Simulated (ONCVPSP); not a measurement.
## Logarithmic derivatives: francium, ONCV

| Item | Value |
| --- | --- |
| Element | Fr (Z = 87) |
| Generator | ONCVPSP 4.0.1 |
| Type | optimised norm-conserving Vanderbilt (ONCV) |
| Functional | PBEsol |
| Relativity | scalar-relativistic |
| Frozen core | [Xe] 4f14 5d10 |
| Valence charge | 9 |
| Reference configuration | 6s2 6p6 7s1 |
| Partial waves | 6s+7s: rc 3.40 bohr, ncon 4, nbas 8, qcut 4 1/bohr, 3 projectors, debl 1.1 Ha; 6p: rc 3.05 bohr, ncon 4, nbas 9, qcut 4.9 1/bohr, 2 projectors, debl 3.8 Ha; d scattering state at 0.12 Ha: rc 3.40 bohr, ncon 4, nbas 8, qcut 2.6 1/bohr, 2 projectors, debl 3.7 Ha |
| Local potential | polynomial inside 2.20 bohr (lpopt 5, dvloc0 2 Ha) |
| Core correction | polynomial model core, fcfact 0.3 |

In the d channel the program set the typed energies aside and used 0.050, 3.750 Ha.

The phase is arctan(r·R′/R) of the radial function R(r), unwrapped; energies in Ha, scanned from -3 to 5 Ha. A pole is an energy at which the radial function vanishes at the test radius. The pseudo phase is shifted by a multiple of π to meet the all-electron one at the reference energy, and phase errors are pseudo minus all-electron; the curves can meet again beyond the range given. Levels narrower than the energy grid can be missing from the lists of poles. Where the grid stepped over a known ghost or core level, its pole and its step of π were put in at the level’s energy.

```csv
channel,radius (bohr),reference energy (Ha),"poles, all-electron","poles, pseudo",unbroken range about the reference energy with phases within 0.05 rad,phase error 1 Ha above the reference energy (rad)
s,3.45,-0.08,"-1.01, 1.15, 4.28","-1.01, 1.14, 2.73, 4.81",below 2.1,-0.000
p,3.09,-0.45,"-0.20, 2.61","-0.20, 2.59",below 0.7,-0.018
d,3.45,0.05,"-2.12, 0.57, 2.91","0.95, 3.48",-0.1 to 0.4,+0.237
```

Note: no bound ghost flagged; GHOST(+) flagged for s at 73.7 eV, d at 286.3 eV, d at 459.5 eV.

Phases in the d channel:

```tsv
E (Ha)	all-electron	pseudo
-2.98	4.576	1.447
-2.54	4.562	1.437
-2.10	1.412	1.423
-1.66	1.377	1.402
-1.22	1.333	1.367
-0.78	1.245	1.295
-0.34	0.930	1.019
0.10	-1.064	-1.060
0.54	-1.558	-1.484
0.98	-1.772	-1.575
1.42	-2.793	-1.620
1.86	-4.436	-1.653
2.30	-4.615	-1.684
2.74	-4.690	-1.726
3.18	-4.747	-1.871
3.62	-4.816	-4.804
4.06	-4.989	-4.924
4.50	-6.919	-5.129
4.94	-7.662	-7.053
```

Run time: the ONCVPSP run behind this took 5.7 s (wall time) on one thread (processor not recorded).
